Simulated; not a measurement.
One change: `CB(C)F` becomes `BB(C)C`.

PBE0-D4/def2-TZVP geometries, multiplicity 1.

```tsv
property	`CB(C)F`
size of the dipole moment (B3LYP/def2-TZVPP) / D	1.37
size of the dipole moment (PBE/def2-TZVPP) / D	1.29
LUMO energy (B3LYP/def2-TZVPP) / eV	-0.14
zero-point energy (PBE0-D4/def2-TZVP) / kJ/mol	208.5
HOMO–LUMO gap (ωB97M-V/def2-TZVPP) / eV	13.01
HOMO–LUMO gap (PBE0/def2-TZVPP) / eV	8.82
```

(1) What does the change do to each property? (An estimate is asked.)

Answers

(1) Computed: 
```
                                        property  `BB(C)C`  shift
size of the dipole moment (B3LYP/def2-TZVPP) / D      0.69  -0.68
  size of the dipole moment (PBE/def2-TZVPP) / D      0.79  -0.50
             LUMO energy (B3LYP/def2-TZVPP) / eV     -1.68  -1.54
  zero-point energy (PBE0-D4/def2-TZVP) / kJ/mol     252.4   43.9
         HOMO–LUMO gap (ωB97M-V/def2-TZVPP) / eV     10.38  -2.63
            HOMO–LUMO gap (PBE0/def2-TZVPP) / eV      6.22  -2.60
```

With PBE0 the HOMO rises by 1.02 eV and the LUMO falls by 1.57 eV, so the gap narrows by about 2.59 eV. PBE moves the HOMO by 0.81 eV and ωB97M-V by 1.08 eV. The zero-point energy changes by 43.9 kJ/mol with +6 modes. Dipoles are sizes alone; their direction can turn.

B3LYP here is the variant with VWN-RPA as its local correlation; programs differ in this.

Positive LUMOs are unbound, so they and the gaps depend on the basis.

Wall times of runs on species here (10 to 12 atoms): PBE0-D4/def2-TZVPP single point (2 runs), 1.4 to 2.7 s each; B97M-V/def2-TZVPP single point (2 runs), 4.3 to 9.5 s each; PBE0-D4/def2-TZVP relaxation (2 runs), 22 to 30 s each; PBE0-D4/def2-TZVP vibrational analysis (2 runs), 57 s to 2.4 min each. They ran on 2 to 4 threads of Arm Neoverse V2. The hosts were shared with other jobs. The program was a development build.
